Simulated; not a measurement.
Reactions of C2H10OSi2 (`CC[SiH](O)[SiH3]`).

Gas-phase electronic energies from the program, PBE0-D4/def2-TZVP geometries. CCSD(T)/CBS adds triple-zeta CCSD(T) − MP2 to the extrapolated MP2 energy (def2 sets, frozen cores). This one scheme is used for every species. def2 core potentials past Kr. For Sb, Se outer-core shells are correlated without core-valence functions, which leaves a few kJ/mol of doubt a bond. Scalar relativity is left out up to krypton. One conformer a species, not always the lowest.

```csv
reaction,CCSD(T)/CBS(def2) (eV)
`CC[SiH](O)[SiH3]` + `FC(F)[SiH3]` → `CC[SiH](F)[SiH3]` + `OC(F)[SiH3]`,-0.56
`CC[SiH](O)[SiH3]` + `C[SiH](O)[SbH2]` → `C[SiH]([SiH3])[SbH2]` + `CC[SiH](O)O`,-0.47
`CC[SiH](O)[SiH3]` + `C=N` → `C=NCC` + `O[SiH2][SiH3]`,0.47
`CC[SiH](O)[SiH3]` + `C[SeH]` → `CC[Se]C` + `O[SiH2][SiH3]`,0.35
`CC[SiH](O)[SiH3]` + `N[SiH](N)N` → `N[SiH](N)N[SiH3]` + `CC[SiH2]O`,-0.63
`CC[SiH](O)[SiH3]` + CH₃OH → `CO[SiH](O)[SiH3]` + `CC`,-1.20
`CC[SiH](O)[SiH3]` + `[CH3][Al]([OH])[SiH3]` → `[CH3][Al]([SiH3])[O][SiH3]` + `CC[SiH2]O`,?
`CC[SiH](O)[SiH3]` + H₂ → `O[SiH2][SiH3]` + `CC`,-0.22
`CC[SiH](O)[SiH3]` + `F[SiH2]O[SiH2]Cl` → `CC[SiH2][SiH3]` + `O[SiH](F)O[SiH2]Cl`,?
`CC[SiH](O)[SiH3]` + `CNCOC` → `CO[SiH](O)[SiH3]` + `CCCNC`,?
```

(1) Fill in the missing values. (An estimate is asked.)

Largest T1 diagnostic: 0.013, for `C[SiH]([SiH3])[SbH2]`.

Answers

(1) The program gave: `CC[SiH](O)[SiH3]` + `[CH3][Al]([OH])[SiH3]` → `[CH3][Al]([SiH3])[O][SiH3]` + `CC[SiH2]O`: -1.17 eV; `CC[SiH](O)[SiH3]` + `F[SiH2]O[SiH2]Cl` → `CC[SiH2][SiH3]` + `O[SiH](F)O[SiH2]Cl`: -0.43 eV; `CC[SiH](O)[SiH3]` + `CNCOC` → `CO[SiH](O)[SiH3]` + `CCCNC`: -1.29 eV.

Wall-clock times of runs on species here (2 to 16 atoms): PBE0-D4/def2-TZVP relaxation (26 runs), 0.15 s to 3.7 min each on 2 to 4 threads, plus one NVIDIA H100 GPU for one of the runs; PBE0-D4/def2-TZVP vibrational analysis (23 runs), 0.15 s to 5.2 min each on 2 to 4 threads. They ran on various AMD EPYC, Arm Neoverse and Intel Xeon processors (where recorded). Some hosts and some GPUs were shared, and the program was a development build.
